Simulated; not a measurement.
`C[CH2][Al]([OH])[O]C` at its PBE0-D4/def2-TZVP geometry, where that method's forces vanish. Total charge 0; spin multiplicity 1.

| atom | x (Å) | y (Å) | z (Å) |
| --- | --- | --- | --- |
| C1 | -0.589 | 1.865 | 0.070 |
| C2 | -0.110 | 1.031 | 1.257 |
| Al3 | 0.423 | -0.809 | 0.893 |
| O4 | 0.964 | -1.749 | 2.196 |
| O5 | 0.391 | -1.550 | -0.621 |
| C6 | 0.062 | -1.277 | -1.946 |
| H7 | -0.868 | 2.880 | 0.370 |
| H8 | -1.465 | 1.422 | -0.412 |
| H9 | 0.182 | 1.960 | -0.699 |
| H10 | 0.741 | 1.521 | 1.746 |
| H11 | -0.884 | 0.993 | 2.032 |
| H12 | 1.240 | -2.658 | 2.086 |
| H13 | 0.932 | -1.432 | -2.593 |
| H14 | -0.731 | -1.951 | -2.288 |
| H15 | -0.287 | -0.247 | -2.093 |

Question: For each bond, give half the difference of the two atoms' forces along it (eV/Å; positive pushes the atoms apart) under PBE-D4, r2SCAN-D4, B3LYP-D4, ωB97M-V in def2-TZVPP. (An estimate is asked.)

Answer: the program gave:
| bond | length (Å) | PBE-D4 | r2SCAN-D4 | B3LYP-D4 | ωB97M-V |
| --- | --- | --- | --- | --- | --- |
| C1–C2 | 1.528 | 0.02 | 0.16 | 0.23 | 0.23 |
| C1–H7 | 1.094 | 0.12 | -0.04 | -0.07 | -0.10 |
| C1–H8 | 1.093 | 0.10 | -0.03 | -0.07 | -0.07 |
| C1–H9 | 1.093 | 0.10 | -0.03 | -0.07 | -0.07 |
| C2–Al3 | 1.949 | -0.14 | -0.08 | -0.03 | -0.10 |
| C2–H10 | 1.097 | 0.10 | -0.02 | -0.09 | -0.09 |
| C2–H11 | 1.097 | 0.10 | -0.02 | -0.09 | -0.09 |
| Al3–O4 | 1.696 | 0.15 | 0.01 | 0.03 | 0.07 |
| Al3–O5 | 1.686 | 0.08 | -0.07 | -0.07 | -0.04 |
| O4–H12 | 0.956 | 0.36 | 0.02 | 0.01 | -0.06 |
| O5–C6 | 1.392 | 0.20 | 0.28 | 0.32 | 0.30 |
| C6–H13 | 1.096 | 0.09 | -0.06 | -0.10 | -0.13 |
| C6–H14 | 1.096 | 0.09 | -0.06 | -0.10 | -0.13 |
| C6–H15 | 1.097 | 0.07 | -0.06 | -0.09 | -0.11 |

B3LYP here is the variant with VWN-RPA as its local correlation; programs differ in this.

Wall-clock times of runs on this molecule (15 atoms): PBE0-D4/def2-TZVPP single point, 4.1 s; PBE-D4/def2-TZVPP single point, 6 s; B97M-V/def2-TZVPP single point, 8 s; B3LYP-D4/def2-TZVPP single point, 8.5 s; PBE0-D4/def2-TZVP relaxation, 36 s; PBE0-D4/def2-TZVP vibrational analysis, 2.3 min. They ran on one NVIDIA H100 GPU, with 2 threads of AMD EPYC 7R13. The hosts and some GPUs were shared with other jobs. The program was a development build.
